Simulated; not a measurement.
Results of a calculation; reference values are marked as such.
Fl, configuration [Rn] 5f14 6d10 7s1.75 7p2 6f0.25 (fractional occupations, a model configuration). Level of theory: scalar-relativistic Kohn-Sham, exchange-only LDA, spin-polarised, spherical densities, point nucleus; open shells are filled with parallel spins first (spin-orbit coupling, left out, can overturn this in heavy ions) (a radial shooting solver on a logarithmic mesh with Libxc functionals).

Unscreened Slater integrals over Kohn-Sham orbitals (cm^-1). They are taken over the spin-up orbitals. Empty in this configuration: 7d.

| integral | value |
|---|---|
| F0(6f,6f) | 4393.3 |
| F2(6f,6f) | 2820.8 |
| F4(6f,6f) | 2017.4 |
| F6(6f,6f) | 1548.2 |
| F0(6f,7p) | 5106.3 |
| F2(6f,7p) | 47.721 |
| G2(6f,7p) | 0.040473 |
| G4(6f,7p) | 0.025543 |
| F0(6f,7s) | 5106.3 |
| G3(6f,7s) | 0.0024687 |
| F0(6f,6d) | 5106.3 |
| F2(6f,6d) | 9.5914 |
| F4(6f,6d) | 0.047801 |
| G1(6f,6d) | 0.0012643 |
| G3(6f,6d) | 0.00071218 |
| G5(6f,6d) | 0.00048504 |
| F0(6f,7d) | 4639.0 |
| F2(6f,7d) | 2769.3 |
| F4(6f,7d) | 1922.4 |
| G1(6f,7d) | 3304.7 |
| G3(6f,7d) | 2210.7 |
| G5(6f,7d) | 1628.1 |
| F0(7p,7p) | 57105 |
| F2(7p,7p) | 30522 |
| F0(7p,7s) | 67603 |
| G1(7p,7s) | 30485 |
| F0(7p,6d) | 71005 |
| F2(7p,6d) | 22582 |
| G1(7p,6d) | 10343 |
| G3(7p,6d) | 8012.4 |
| F0(7p,7d) | 6255.8 |
| F2(7p,7d) | 164.86 |
| G1(7p,7d) | 50.164 |
| G3(7p,7d) | 30.431 |
| F0(7s,7s) | 91583 |
| F0(7s,6d) | 103530 |
| G2(7s,6d) | 35931 |
| F0(7s,7d) | 6260.8 |
| G2(7s,7d) | 5.2505 |
| F0(6d,6d) | 127480 |
| F2(6d,6d) | 67692 |
| F4(6d,6d) | 45443 |
| F0(6d,7d) | 6262.5 |
| F2(6d,7d) | 40.540 |
| F4(6d,7d) | 6.1742 |
| G0(6d,7d) | 2.7853 |
| G2(6d,7d) | 3.3800 |
| G4(6d,7d) | 2.7166 |
| F0(7d,7d) | 5023.1 |
| F2(7d,7d) | 2940.6 |
| F4(7d,7d) | 2028.9 |

Derived for the open shells (J is the average intra-shell exchange parameter used in DFT+U). 7p: J = F2/5 = 6104 cm^-1. 6f: F4/F2 = 0.715, F6/F2 = 0.549, J = (286 F2 + 195 F4 + 250 F6)/6435 = 246.6 cm^-1.

The calculation behind this took 0.62 s of wall time on one thread (processor not recorded).
